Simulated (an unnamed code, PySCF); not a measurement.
Dimer: PH3 (SMILES P) (first 4 atoms) with HI (SMILES I); geometry from B3LYP-D3(BJ)/def2-TZVP.
(charge 0, multiplicity 1):
| atom | x (Å) | y (Å) | z (Å) |
|---|---|---|---|
| P | -0.4959 | -0.5533 | 0.4139 |
| H | -1.8481 | -0.6696 | 0.0101 |
| H | -0.1615 | 0.3996 | -0.5789 |
| H | -0.0545 | -1.6663 | -0.3421 |
| I | 0.5510 | -0.0275 | 4.4590 |
| H | 0.1501 | -0.2319 | 2.8916 |

Monomers are frozen at their geometry in the pair; levels with a basis set take the counterpoise correction.

Frozen-core correlation. Filled d and f shells under p-block atoms count as core. CBS(a, b) extrapolates the correlation energy as X⁻³ and adds the Hartree–Fock energy of set b.

Programs: unnamed code; PySCF for the dispersion terms.  In def2 rows elements past Kr take small-core potentials, without spin–orbit coupling.

PBE/def2-TZVPPD gives -114.2 meV for the interaction energy.

Task: Where do these levels fall relative to PBE: PBE-D3(BJ)/def2-TZVPPD, r2SCAN/def2-TZVPPD, B3LYP/def2-TZVPPD, wB97M-V/def2-TZVPPD, B2PLYP/def2-TZVPPD, MP2/CBS(def2-TZVPPD, def2-QZVPPD), MP2/CBS(def2-TZVPPD, def2-QZVPPD) + ΔCCSD(T)/def2-TZVPPD.

Result: PBE-D3(BJ)/def2-TZVPPD -37.6; r2SCAN/def2-TZVPPD 15.3; B3LYP/def2-TZVPPD 59.4; wB97M-V/def2-TZVPPD 35.1; B2PLYP/def2-TZVPPD 49.3; MP2/CBS(def2-TZVPPD, def2-QZVPPD) 1.8; MP2/CBS(def2-TZVPPD, def2-QZVPPD) + ΔCCSD(T)/def2-TZVPPD 30.4 meV. 6 of 7 lie above PBE; the widest gap is to B3LYP/def2-TZVPPD.
